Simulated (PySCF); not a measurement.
A mixed set of molecules.

All values: PBE0/def2-SVPD (PySCF) at GFN2-xTB geometries, gas phase, one conformer each. Core orbitals are frozen in the response; Δα² is half the sum of the squared differences of the principal polarisabilities.

**Question.** Rank by polarisability anisotropy Δα, lowest first.
A. `[CH3:1][C:2](=[O:3])[NH:4][C:5]1=[CH:6][CH2:7]1` with C1–C2–N4–C5 180°, C2–N4–C5–C6 0°
B. `[NH2:1][C@@H:2]1[C@H:3]2[CH2:4][C@@H:5]12` with H–N1–C2–C3 -90° and 31°
C. `[CH2:1]=[C:2]([F:3])[CH2:4][CH2:5][SiH3:6]` with C1–C2–C4–C5 -106°, C2–C4–C5–Si6 -179°
D. `CC1=CC(C#N)=PC=C1`
E. `[CH:1]#[C:2][CH2:3][NH:4][CH3:5]` with C2–C3–N4–C5 65°
F. `[NH2:1][C:2](=[S:3])[CH2:4][F:5]` with H–N1–C2–S3 180° and 0°, N1–C2–C4–F5 0°

**Answer.** B (2.05 Å³), E (3.10 Å³), F (4.23 Å³), C (4.90 Å³), A (5.89 Å³), D (10.87 Å³).

**Question.** Rank by mean static polarisability, highest first.
A. `Fc1ncsn1`
B. `Cc1ccpc(C#N)c1`
C. `C=C=CCN`
D. `[pH]1[pH][pH][pH][pH]1`
E. `CC(=O)NC1=CC1`
F. `FCC(N)=S`

**Answer.** D (18.58 Å³), B (16.49 Å³), E (10.54 Å³), C (9.22 Å³), F (8.64 Å³), A (7.60 Å³).

**Question.** Rank by dipole moment, highest first.
A. `[CH3:1][C:2](=[O:3])[NH:4][C:5]1=[CH:6][CH2:7]1` with C1–C2–N4–C5 180°, C2–N4–C5–C6 0°
B. `Cc1ccpc(C#N)c1`
C. `[NH2:1][C@@H:2]1[C@H:3]2[CH2:4][C@@H:5]12` with H–N1–C2–C3 -90° and 31°
D. `s1cnc(n1)F`
E. `[CH:1]#[C:2][CH2:3][NH:4][CH3:5]` with C2–C3–N4–C5 65°
F. `[F:1][C:2]1([SiH3:3])[CH2:4][CH2:5][CH2:6]1` with F1–C2–C4–C5 129°, C2–C4–C5–C6 -14°, C4–C5–C6–C2 14°, F1–C2–C6–C5 -129°

**Answer.** B (5.93 D), A (3.67 D), D (2.99 D), F (1.78 D), C (1.45 D), E (0.57 D).

All values together:

```
                 SMILES  formula  μ (D)  HOMO (eV)  LUMO (eV)  α (Å³)  Δα (Å³)  electrons  α per electron (Å³)
          CC(=O)NC1=CC1   C5H7NO   3.67      -6.45      -0.36   10.54     5.89         52                0.203
        FC1([SiH3])CCC1  C4H9FSi   1.78      -7.87       0.38   10.80     1.87         56                0.193
               Fc1ncsn1  C2HFN2S   2.99      -8.25      -1.77    7.60     3.91         52                0.146
                C=C=CCN    C4H7N   1.02      -6.82       0.18    9.22     6.56         38                0.243
               NC(=S)CF  C2H4FNS   2.90      -6.51      -1.26    8.64     4.23         48                0.180
         C=C(F)CC[SiH3]  C4H9FSi   1.29      -7.44       0.13   11.63     4.90         56                0.208
 [pH]1[pH][pH][pH][pH]1     P5H5   0.77      -6.67      -1.09   18.58     6.40         80                0.232
                 C#CCNC    C4H7N   0.57      -6.73       0.68    8.23     3.10         38                0.217
N[C@@H]1[C@H]2C[C@@H]12    C4H7N   1.45      -6.70       0.96    7.78     2.05         38                0.205
     FC[C@@H]1CC[SiH2]1  C4H9FSi   1.76      -7.89       0.13   10.88     2.05         56                0.194
         Cc1ccpc(C#N)c1   C7H6NP   5.93      -7.46      -2.35   16.49    10.87         70                0.236
```

Conformers: `[CH3:1][C:2](=[O:3])[NH:4][C:5]1=[CH:6][CH2:7]1` with C1–C2–N4–C5 180°, C2–N4–C5–C6 0°; `[F:1][C:2]1([SiH3:3])[CH2:4][CH2:5][CH2:6]1` with F1–C2–C4–C5 129°, C2–C4–C5–C6 -14°, C4–C5–C6–C2 14°, F1–C2–C6–C5 -129°; `[CH2:1]=[C:2]=[CH:3][CH2:4][NH2:5]` with C2–C3–C4–N5 -112°, C3–C4–N5–H 61° and -57°; `[NH2:1][C:2](=[S:3])[CH2:4][F:5]` with H–N1–C2–S3 180° and 0°, N1–C2–C4–F5 0°; `[CH2:1]=[C:2]([F:3])[CH2:4][CH2:5][SiH3:6]` with C1–C2–C4–C5 -106°, C2–C4–C5–Si6 -179°; `[CH:1]#[C:2][CH2:3][NH:4][CH3:5]` with C2–C3–N4–C5 65°; `[NH2:1][C@@H:2]1[C@H:3]2[CH2:4][C@@H:5]12` with H–N1–C2–C3 -90° and 31°; `[F:1][CH2:2][C@@H:3]1[CH2:4][CH2:5][SiH2:6]1` with F1–C2–C3–C4 64°, C2–C3–C4–C5 -136°, C3–C4–C5–Si6 13°, C4–C5–Si6–C3 -11°, C2–C3–Si6–C5 130°.

**Question.** How closely does the mean polarisability follow the number of electrons in this set?

**Answer.** The correlation coefficient is 0.92; α per electron runs from 0.146 to 0.243 Å³.

Run times: 11 timed runs behind this (TDDFT PBE0/def2-SVPD; inputs of 7 to 15 atoms) needed 12 to 52 s of wall time each (median 23 s), on one thread of various Arm Neoverse and Intel Xeon processors (where recorded). Some hosts were shared with other jobs, which can slow a run.
